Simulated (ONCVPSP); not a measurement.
## neodymium: ONCV pseudisation with PBE, scalar-relativistic reference atom.

neodymium, optimised norm-conserving Vanderbilt (ONCV), made with ONCVPSP 4.0.1 (PBE, scalar-relativistic). Core [Kr] 4d10, reference 4f4 5s2 5p6 5d0.5 6s1.5. Waves: 5s+6s: rc 2.50 bohr, ncon 5, nbas 9, qcut 4.3 1/bohr, 2 projectors; 5p: rc 2.20 bohr, ncon 4, nbas 8, qcut 6.9 1/bohr, 3 projectors, debl 0.3 Ha; 5d: rc 2.45 bohr, ncon 4, nbas 7, qcut 4.3 1/bohr, 1 projector; 4f: rc 1.80 bohr, ncon 4, nbas 9, qcut 9.8 1/bohr, 2 projectors, debl 3.5 Ha. Local part: polynomial inside 1.50 bohr (lpopt 5, dvloc0 0 Ha). Core correction: Teter function, fcfact 1.75, rcfact 1.3.

All-electron outer shells of the reference configuration (PBE, scalar-relativistic, ld1.x):

| shell | level (eV) | outermost node (bohr) | outermost maximum (bohr) |
| --- | --- | --- | --- |
| 4d | -116.08 | 0.29 | 0.62 |
| 5s | -39.81 | 0.72 | 1.32 |
| 5p | -21.48 | 0.77 | 1.50 |
| 6s | -3.27 | 1.78 | 3.83 |
| 5d | -1.56 | 0.88 | 2.27 |
| 4f | -1.15 | – | 0.67 |

(1) Is a potential produced?

Results:

(1) No. ONCVPSP 4.0.1 stopped with "sratom123: lschfb convergence ERROR n,l,iter= 4 3 4": the all-electron bound-state solver failed for one shell.

Timing: the ONCVPSP run behind this lasted 0.05 s of wall time on one thread (processor not recorded).
